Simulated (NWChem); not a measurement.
```
                          SMILES   formula  geometry optimised at
-  -----------------------------  --------  ---------------------
A                      Fc1ccccc1     C6H5F          PBE0/def2-SVP
B  [O]=[W]([Cl])([Cl])([Cl])[Cl]     WOCl4          PBE0/def2-SVP
C       [O]=[Mo](=[NH])([F])[Cl]  MoNHOClF          PBE0/def2-SVP
D                FC(F)[C@H](F)Cl  C2H2ClF3    PBE-D3(BJ)/def2-SVP
```

**Question.** Rank by dipole moment, lowest first, as NWChem gives it at B3LYP/def2-SVP; def2 core potentials past Kr. Flexible species stand in one conformer each, which need not be the lowest.

**Answer.** B (0.64 D), A (1.32 D), C (1.90 D), D (2.24 D)
